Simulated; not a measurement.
Results of a calculation; reference values are marked as such.
Problem. Neutral lawrencium: order these configurations by energy. Level of theory: non-relativistic Kohn-Sham, PBE, spin-polarised, spherical densities, point nucleus (a radial shooting solver on a logarithmic mesh with Libxc functionals). Open shells are filled with parallel spins first. [Rn] 5f14 6d1 7s1 7p1; [Rn] 5f14 6d1 7s2; [Rn] 5f14 6d2 7s1; [Rn] 5f14 7s1 7p2; [Rn] 5f14 7s2 7p1.

Solution. From the lowest, in eV above it: [Rn] 5f14 6d2 7s1 0.000; [Rn] 5f14 6d1 7s2 0.002; [Rn] 5f14 6d1 7s1 7p1 1.669; [Rn] 5f14 7s2 7p1 2.509; [Rn] 5f14 7s1 7p2 4.399.

Run times: 5 timed runs behind this took 0.22 to 2.7 s of wall time each (median 0.24 s), on one thread (processor not recorded).
